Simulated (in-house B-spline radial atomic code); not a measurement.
# The plutonium ion Pu⁴⁺: [Rn] 5f4

All numbers are computed (Dirac-Kohn-Sham LC-wPBE, spherical fractional occupations; Fermi nucleus of rms radius 5.8948 fm) with a B-spline radial code for spherical atoms, not measured.

Z_r = [3n² - l(l+1)]/(2<r>); Z_e = n√(-2ε); the last column is Slater's effective charge. Values are occupation-weighted means over j. An effective charge above Z reflects the relativistic contraction of the inner shells.

```json
{"shell": "1s", "electrons": "2", "ε (eV)": "-121920", "<r> (bohr)": "0.01323", "Z_r": "113.39", "Z_e": "94.66", "Slater": "93.70"}
{"shell": "2s", "electrons": "2", "ε (eV)": "-22998", "<r> (bohr)": "0.0547", "Z_r": "109.69", "Z_e": "82.23", "Slater": "89.85"}
{"shell": "2p", "electrons": "6", "ε (eV)": "-19379", "<r> (bohr)": "0.05113", "Z_r": "97.78", "Z_e": "75.48", "Slater": "89.85"}
{"shell": "3s", "electrons": "2", "ε (eV)": "-5882.7", "<r> (bohr)": "0.1425", "Z_r": "94.73", "Z_e": "62.38", "Slater": "82.75"}
{"shell": "3p", "electrons": "6", "ε (eV)": "-4864.3", "<r> (bohr)": "0.1462", "Z_r": "85.49", "Z_e": "56.72", "Slater": "82.75"}
{"shell": "3d", "electrons": "10", "ε (eV)": "-3840.9", "<r> (bohr)": "0.1347", "Z_r": "77.98", "Z_e": "50.41", "Slater": "72.85"}
{"shell": "4s", "electrons": "2", "ε (eV)": "-1554.1", "<r> (bohr)": "0.3091", "Z_r": "77.64", "Z_e": "42.75", "Slater": "66.25"}
{"shell": "4p", "electrons": "6", "ε (eV)": "-1216", "<r> (bohr)": "0.3316", "Z_r": "69.37", "Z_e": "37.82", "Slater": "66.25"}
{"shell": "4d", "electrons": "10", "ε (eV)": "-837.49", "<r> (bohr)": "0.3463", "Z_r": "60.64", "Z_e": "31.38", "Slater": "54.85"}
{"shell": "4f", "electrons": "14", "ε (eV)": "-464.97", "<r> (bohr)": "0.3409", "Z_r": "52.80", "Z_e": "23.38", "Slater": "43.45"}
{"shell": "5s", "electrons": "2", "ε (eV)": "-385.52", "<r> (bohr)": "0.6401", "Z_r": "58.59", "Z_e": "26.62", "Slater": "36.35"}
{"shell": "5p", "electrons": "6", "ε (eV)": "-278.2", "<r> (bohr)": "0.7161", "Z_r": "50.97", "Z_e": "22.61", "Slater": "36.35"}
{"shell": "5d", "electrons": "10", "ε (eV)": "-154.95", "<r> (bohr)": "0.8404", "Z_r": "41.05", "Z_e": "16.87", "Slater": "22.85"}
{"shell": "6s", "electrons": "2", "ε (eV)": "-95.204", "<r> (bohr)": "1.39", "Z_r": "38.85", "Z_e": "15.87", "Slater": "12.85"}
{"shell": "6p", "electrons": "6", "ε (eV)": "-66.516", "<r> (bohr)": "1.648", "Z_r": "32.17", "Z_e": "13.27", "Slater": "12.85"}
{"shell": "5f", "electrons": "4", "ε (eV)": "-40.438", "<r> (bohr)": "1.235", "Z_r": "25.50", "Z_e": "8.62", "Slater": "14.95"}
```

The least bound orbital is 5f7/2 at -39.92 eV, while the most diffuse is 6p3/2 (<r> = 1.713 bohr against 1.247 bohr): energy order and size order differ.

Spin-orbit splittings of the orbital energies (j = l + 1/2 above j = l - 1/2 when positive): 2p 4260 eV, 3p 987.2 eV, 3d 197.9 eV, 4p 260.1 eV, 4d 47.54 eV, 4f 12.63 eV, 5p 63.22 eV, 5d 9.509 eV, 6p 11.76 eV, 5f 1.218 eV.

For the 1s electron the small component carries 13.4 % of the norm, the zero-frequency Breit interaction raises the level by 551.4 eV, self-energy by 382.7 eV, and vacuum polarisation lowers it by 98.45 eV.

Caution: exact exchange at fractional occupations of open shells leaves self-interaction of up to several eV.

Time and hardware: the calculation behind this took 15 s of wall time on one thread (processor not recorded).
